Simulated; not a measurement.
Cost and result for the atomization energy of CH3AsFNO, SMILES `N=C(F)O[AsH2]` (8 atoms, 7 bonds).

```xyz
8

N    -1.234   -0.551   -0.541
C    -0.894    0.263    0.350
F    -1.714    0.785    1.259
O     0.317    0.720    0.528
As    1.485    0.189   -0.809
H    -2.222   -0.772   -0.516
H     2.658    0.624    0.069
H     1.605   -1.257   -0.340
```

Total charge 0; spin multiplicity 1. Correlated methods include outer-core shells of As, which these sets cover unevenly. Scalar relativity is left out up to krypton. All single points use the PBE0-D4/def2-TZVP geometry. It is one conformer, not always the lowest. Program: an electronic-structure code. All runs use 4 threads of an AMD EPYC 7B13 on a shared host. Times are those of one run each, without the atoms' runs, and a repeat can differ threefold. Electronic energies, without spin–orbit coupling; frozen cores. CCSD(T)/CBS adds CCSD(T) − MP2 in def2-TZVPP to the MP2 limit, and its time is that of the two runs behind it. T1 = 0.014. With those shells the extrapolation isn't a true limit.

CCSD(T)/CBS is a level of theory with its own doubt, some kJ/mol a heavy atom from the limit and from the frozen cores, so smaller differences don't rank the functionals.

```tsv
level	functions	atomization (kcal/mol)	difference from CCSD(T)/CBS	per bond
r2SCANh-D4/def2-TZVPP	214	667.9	-4.8	-0.7
CCSD(T)/def2-SVP	103	620.2	-52.5	-7.5
CCSD(T)/def2-TZVPP	214	649.5	-23.2	-3.3
BHLYP-D4/def2-TZVPP	214	638.0	-34.7	-4.9
LDA (SPW92)/def2-TZVPP	214	822.7	150.0	21.4
PBE0-D4/def2-TZVPP	214	676.9	4.2	0.6
PBE-QIDH/def2-TZVPP	214	662.4	-10.3	-1.5
ωB97M-V/def2-TZVPP (with forces)	214	679.4	6.7	1.0
CCSD(T)/CBS(def2)	–	672.7	0.0	0.0
MP2/def2-QZVPP	407	682.3	9.6	1.4
CAM-B3LYP-D4/def2-TZVPP	214	682.8	10.1	1.4
BLYP-D4/def2-TZVPP	214	692.2	19.5	2.8
B97M-V/def2-TZVPP	214	680.8	8.1	1.2
```

Order the runs by time, with rough figures. (An estimate is asked.)

The program gave: LDA (SPW92)/def2-TZVPP 0.9 s; BLYP-D4/def2-TZVPP 1.6 s; PBE0-D4/def2-TZVPP 2.1 s; BHLYP-D4/def2-TZVPP 2.2 s; CAM-B3LYP-D4/def2-TZVPP 2.6 s; r2SCANh-D4/def2-TZVPP 3.4 s; PBE-QIDH/def2-TZVPP 4.1 s; B97M-V/def2-TZVPP 5.5 s; CCSD(T)/def2-SVP 5.5 s; ωB97M-V/def2-TZVPP (with forces) 7 s; MP2/def2-QZVPP 14 s; CCSD(T)/def2-TZVPP 100 s; CCSD(T)/CBS(def2) 110 s.

In def2-TZVPP, CCSD(T) changes the Hartree–Fock value by +236.8 kcal/mol (the triples alone add +17.5 kcal/mol) and MP2 by +255.8 kcal/mol; breaking electron pairs costs correlation energy, which Hartree–Fock lacks. Leaving LDA and LC-ωPBE aside and taking each functional with its dispersion term where it has one, the values spread over 71.0 kcal/mol, from BHLYP-D4 to PBE-D4. LDA lies +117.7 kcal/mol from PBE without D4, its usual overbinding. From PBE to PBE0 (25 % exact exchange), in def2-TZVPP and without D4, the atomization energy moves by −31.4 kcal/mol: exact exchange takes away binding that semilocal exchange gives to molecules.
